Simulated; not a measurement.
**A barrier at the coupled-cluster level**

Start structure (CH₉AsGe, singlet), relaxed at PBE0-D4/def2-TZVP:

```csv
atom,x (Å),y (Å),z (Å)
Ge1,-0.5548,0.5324,0.4703
H2,0.8275,0.5485,-0.2107
H3,-1.5086,-0.3157,-0.3894
H4,-0.4122,-0.1281,1.8518
C5,-1.2366,2.3545,0.6485
H6,2.7314,-2.0978,-0.6425
As7,1.3456,-2.7246,-0.6182
H8,-1.3316,2.8208,-0.3328
H9,-2.2167,2.3458,1.1267
H10,-0.5580,2.9549,1.2556
H11,1.0377,-2.2354,-2.0252
H12,1.8760,-4.0552,-1.1341
```

The step: CH₆Ge ([CH3][GeH3]) + AsH₃ → CH₇AsGe ([CH3][GeH2][AsH2]) + H₂; bonds formed: Ge1–As7, H2–H6; bonds broken: Ge1–H2, H6–As7. Computed with an electronic-structure code (basis: def2-TZVPP and def2-QZVPP); correlated methods freeze the cores. Filled d shells of the heavier atoms are correlated. The def2 sets are not built for correlating such inner shells, so the correlated values are less sure here. Extrapolation: Hartree–Fock as exp(−7.88 √X), correlation as X^−2.97. Energies below are by CCSD(T) at an estimated basis limit (MP2 extrapolated from triple and quadruple zeta, plus CCSD(T) − MP2 in triple zeta).

(1) What are the electronic barrier and the energy of the step, from the start structure to the end structure? (Judge from chemistry; the value comes from the calculation.)

No T1 diagnostic of these runs exceeds 0.012.

Results:

(1) By the calculation: Barrier 59.10 kcal/mol; step energy -4.30 kcal/mol (downhill); reverse barrier, their difference, 63.40 kcal/mol. Barrier and step energy count from the start structure, the reverse barrier from the end structure.

The saddle point: One imaginary mode of 1191i cm⁻¹.
| pair | start (Å) | saddle (Å) | end (Å) |
| --- | --- | --- | --- |
| Ge1–As7 | 3.92 | 2.86 | 2.43 |
| H2–H6 | 3.29 | 0.99 | 0.75 |
| Ge1–H2 | 1.54 | 1.87 | 3.84 |
| H6–As7 | 1.52 | 1.78 | 3.33 |

Zero-point energy (harmonic, PBE0-D4): ZPE is 51.49 kcal/mol at the start and 50.16 kcal/mol at the saddle, so the barrier goes from 59.10 to 57.77 kcal/mol.

Labels in which every atom is bracketed show which atoms are joined, not bond orders.

For scale, one of the runs: CCSD(T)/def2-TZVPP, 253 basis functions, launched by `dft run in.yaml --threads 8 --pin off --events-out ev --progress --plain --max-ram 19148MiB`. Hardware: 8 CPU threads of an Arm Neoverse V2, shared host. Wall time 2.5 min; peak host memory 5.6 GiB.
